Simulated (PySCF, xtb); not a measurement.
The same groups moved round the core (quinoline methyl). Isolated molecules, 0 K electronic values unless said otherwise. Strings in code marks are SMILES.

Quantity: electronic energy of isomers of C10H9N relative to `Cc1ccc2ccccc2n1`, in kcal/mol.

Level 1: TPSSh-D3(BJ)/def2-TZVP // B3LYP-D3(BJ)/def2-SVP (PySCF)
Level 2: GFN2-xTB (xtb)

| species | level 1 | level 2 |
|---|---|---|
| `Cc1cccc2ncccc12` | 2.09 | 2.12 |
| `Cc1ccnc2ccccc12` | 1.17 | 1.23 |
| `Cc1cnc2ccccc2c1` | 1.67 | 0.93 |
| `Cc1ccc2cccnc2c1` | 1.63 | 1.15 |
| `Cc1cccc2cccnc12` | 1.22 | 1.26 |
